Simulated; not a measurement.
Molecule: C2H9OSi2, charge 0, multiplicity 2. It need not be the lowest isomer of its formula. 
Geometry from a B3LYP-D3(BJ)/def2-TZVP optimisation:
```xyz
14

C      1.6620    -0.8648    -0.7564
Si     0.0418    -0.3673     0.0541
C     -1.3741    -1.2466    -0.8022
O      0.0868    -0.7277     1.6778
Si    -0.3246     1.9421    -0.0143
H      1.8165    -1.9460    -0.6820
H      2.5107    -0.3660    -0.2859
H      1.6620    -0.6035    -1.8169
H     -2.3267    -1.0190    -0.3212
H     -1.2313    -2.3305    -0.7765
H     -1.4427    -0.9449    -1.8502
H      0.4520    -1.5765     1.9405
H     -0.6798     2.4488    -1.3684
H      0.7763     2.7800     0.5316
```
Charge 0, spin multiplicity 2.

Total electronic energies in hartree. Valence correlation only, unless marked. UHF or UKS for open shells. No spin-orbit coupling. Non-relativistic unless marked X2C. CBS(X,Y): correlation extrapolated as X^-3; Hartree-Fock from the larger set. [CCSD(T)-MP2]/basis is that difference in the basis named.

| level | program | energy (Eh) |
|---|---|---|
| HF/cc-pVTZ | unnamed code | -733.82405 |
| PBE0-D4/def2-TZVPD | unnamed code + dftd4 | … |
| PBE0/def2-TZVP | unnamed code | … |
| LC-wPBE-D4/def2-TZVPD | unnamed code + dftd4 | -735.68648 |
| B2GP-PLYP-D3(BJ)/def2-TZVPD | unnamed code + dftd3 | -735.46187 |
| B2GP-PLYP-D4/def2-TZVPD | unnamed code + dftd4 | -735.45704 |
| SCS-MP2/cc-pVTZ | unnamed code | -734.65795 |
| SCS-MP2/cc-pwCVTZ | unnamed code | -734.67814 |
| SCS-MP2/cc-pV(Q+d)Z | unnamed code | -734.74721 |
| CCSD/cc-pV(T+d)Z | unnamed code | -734.71645 |
| CCSD/cc-pV(Q+d)Z | unnamed code | -734.78405 |
| CCSD(T)/6-31G* | unnamed code | -734.35973 |
| X2C-CCSD(T)/cc-pVTZ-DK | unnamed code | -736.02761 |
| RI-MP2/CBS(cc-pV(T+d)Z,cc-pV(Q+d)Z)+[CCSD(T)-MP2]/cc-pV(D+d)Z | unnamed code | -734.8648 |
| CCSD(T)/CBS(cc-pV(T+d)Z,cc-pV(Q+d)Z) | unnamed code | -734.8602 |

**Question.** What belongs in the gaps?

**Answer.** 
- PBE0-D4/def2-TZVPD, energy (Eh): -735.52912
- PBE0/def2-TZVP, energy (Eh): -735.51661
